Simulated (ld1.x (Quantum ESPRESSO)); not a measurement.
# Building the ultrasoft potential for terbium (LDA (PZ), scalar-relativistic).

```
Element                 : terbium (Tb)
Generator               : ld1.x (Quantum ESPRESSO) 7.5
Type                    : ultrasoft
Functional              : LDA (PZ)
Relativity              : scalar-relativistic
Frozen core             : [Kr] 4d10
Valence charge          : 19
Reference configuration : 4f9 5s2 5p6 5d1 6s1 6p0
Partial waves           : 5s (bound): rcut 1.90, rcutus 2.25 bohr; 6s (bound): rcut 1.90, rcutus 2.25 bohr; 5p (bound): rcut 2.10, rcutus 2.50 bohr; 6p (bound, empty): rcut 2.10, rcutus 2.50 bohr; 5d (bound): rcut 3.45, rcutus 4.25 bohr; 5d channel at 0.65 Ry: rcut 3.45, rcutus 4.25 bohr; 4f (bound): rcut 0.65, rcutus 0.75 bohr; 4f channel at 4.3 Ry: rcut 0.65, rcutus 0.75 bohr
Local potential         : all-electron potential smoothed inside 0.75 bohr (lloc = -1)
Core correction         : a·sin(br)/r model core inside 0.40 bohr
Augmentation charge     : built from norm-conserving waves at rcut, not smoothed further
```

All-electron outer shells of the reference configuration (LDA (PZ), scalar-relativistic, ld1.x):

| shell | level (eV) | outermost node (bohr) | outermost maximum (bohr) |
| --- | --- | --- | --- |
| 4p | -278.97 | 0.28 | 0.53 |
| 4d | -145.96 | 0.26 | 0.55 |
| 5s | -46.70 | 0.64 | 1.18 |
| 5p | -24.08 | 0.69 | 1.35 |
| 6s | -3.62 | 1.61 | 3.49 |
| 4f | -2.40 | – | 0.56 |
| 6p | -1.17 | 1.97 | 5.02 |
| 5d | -1.07 | 0.78 | 2.23 |

Problem. Does the generator finish with these settings?

Solution. No. ld1.x (Quantum ESPRESSO) 7.5 stopped with "chargeps: negative rho": the pseudo-density turned negative during the self-consistent test, most likely because a state had been found with a wrong node count and its wave set to zero before. Before that it printed "Warning: n=1, l=0 expected 0 nodes, found 1".

Cost: the calculation behind this lasted 0.65 s of wall time on one thread (processor not recorded).
